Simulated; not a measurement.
Species: C$_{5}$H$_{8}$O, SMILES `C=CC(=C)OC` (C–C–C–O torsion 0°, C–C–O–C torsion 0°) (charge 0, multiplicity 1).

Give a relaxed geometry from B3LYP-D3(BJ)/def2-TZVP.

Several could match; the one computed here: the end point of this relaxation, one of several conformers (outside a Z-matrix the atoms follow the SMILES, hydrogens last).
Z-matrix (Å, degrees):
```
C
C 1 1.3416
O 1 1.3576 2 125.13
H 2 1.0782 1 123.53 3 0.00
H 2 1.0793 4 117.41 1 180.00
C 3 1.4159 1 117.84 2 0.00
H 6 1.0873 3 106.22 1 -180.00
H 6 1.0939 7 109.60 3 120.12
H 6 1.0939 7 109.60 8 119.77
C 1 1.4620 2 121.99 4 180.00
C 10 1.3310 1 125.05 2 180.00
H 11 1.0813 10 121.33 1 0.00
H 11 1.0816 12 117.67 10 -180.00
H 10 1.0836 11 120.29 12 -180.00
```
